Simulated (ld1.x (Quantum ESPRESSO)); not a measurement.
# Pseudopotential generation for berkelium: PAW, PBEsol, scalar-relativistic.

* Element: Bk (Z = 97)
* Generator: ld1.x (Quantum ESPRESSO) 7.5
* Type: PAW
* Functional: PBEsol
* Relativity: scalar-relativistic
* Frozen core: [Xe] 4f14 5d10
* Valence charge: 19
* Reference configuration: 5f9 6s2 6p6 6d0 7s2 7p0
* Partial waves: 6s (bound): rcut 1.75, rcutus 1.85 bohr; 7s (bound): rcut 1.75, rcutus 1.85 bohr; 6p (bound): rcut 2.85, rcutus 3.10 bohr; 7p (bound, empty): rcut 2.85, rcutus 3.10 bohr; 6d (bound, empty): rcut 3.65, rcutus 4.40 bohr; 6d channel at 1.8 Ry: rcut 3.65, rcutus 4.40 bohr; 5f (bound): rcut 1.50, rcutus 1.75 bohr; 5f channel at 2.3 Ry: rcut 1.50, rcutus 1.75 bohr
* Local potential: all-electron potential smoothed inside 3.14 bohr (lloc = -1)
* Core correction: a·sin(br)/r model core, default radius (core density twice the valence density)
* Augmentation charge: PSQ, inside the norm-conserving radii

Estimate the cutoffs (Ry, on a coarse ladder) from which the occupation-weighted sum of valence levels, in a spherical-Bessel basis at the reference potential, stays within 10 and 1 mRy of its value at 400 Ry.

50 Ry and 100 Ry.

What does a ghost test show?

No extra level below or beside the all-electron valence levels (s, p, d, f tested).

Is the overlap operator S = 1 + Σ q|β⟩⟨β| positive definite (Bessel basis up to 400 Ry)?

Yes: its lowest eigenvalue is 0.09 (p channel).

Which valence shell sets the plane-wave cutoff?

5f: its level needs 60 Ry to come within 1 mRy, against 18 Ry for 6s.

Its largest configuration-test error is -16 meV (5f9 6s2 6p6 6d0 7s0 7p0). Test run stopped at test 3 of 7 (negative rho).

Timing: the calculation behind this needed 2.5 s of wall time on one thread (processor not recorded).
